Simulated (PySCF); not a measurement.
Choosing a molecule for a target property.

Species are written as SMILES; each is one conformer at its optimised geometry, gas phase (atoms past krypton carry core potentials, spin–orbit coupling is left out); the electronic structure was computed with PySCF and density fitting.

Dipoles, sizes and rotational constants follow the conformer. The torsions of the flexible species, by atom-mapped SMILES:
- `[F:1][C:2]([F:3])=[C:4]([F:5])[c:6]1[cH:7][n:8][s:9][cH:10]1`: C2–C4–C6–C7 1°

The conformers of `C=[C](C)[Al]1[CH2]CC[CH2]1` and `FC(F)O[C@@H]1C=C[CH2][GeH2]1` aren't listed.

Problem. Wanted: HOMO–LUMO gap below 7.4 eV (CAM-B3LYP/def2-SVPD) and static isotropic polarisability above 140 au (CAM-B3LYP/def2-SVPD), at PBE0-D3(BJ)/def2-SVP geometries. Which candidate meets both?
A. `C=[C](C)[Al]1[CH2]CC[CH2]1`
B. `FC(F)O[C@@H]1C=C[CH2][GeH2]1`
C. `FC(=C(c1csnc1)F)F`
D. `C[CH2][In]([SiH3])[CH2]C`
E. `[CH3][Ge]([I])([I])[I]`

Solution. E. Computed values:
```csv
species,HOMO–LUMO gap,static isotropic polarisability
[CH3][Ge]([I])([I])[I],7.04 eV,152.3 au
C[CH2][In]([SiH3])[CH2]C,7.16 eV,122.7 au
FC(=C(c1csnc1)F)F,7.73 eV,86.6 au
C=[C](C)[Al]1[CH2]CC[CH2]1,8.20 eV,108.0 au
FC(F)O[C@@H]1C=C[CH2][GeH2]1,9.69 eV,92.8 au
```

Cost: 5 timed runs behind this (TDDFT CAM-B3LYP/def2-SVPD; inputs of 8 to 21 atoms) took 2 to 12 min of wall time each (median 4.2 min), on one thread of various Arm Neoverse and Intel Xeon processors. The hosts were shared with other jobs.
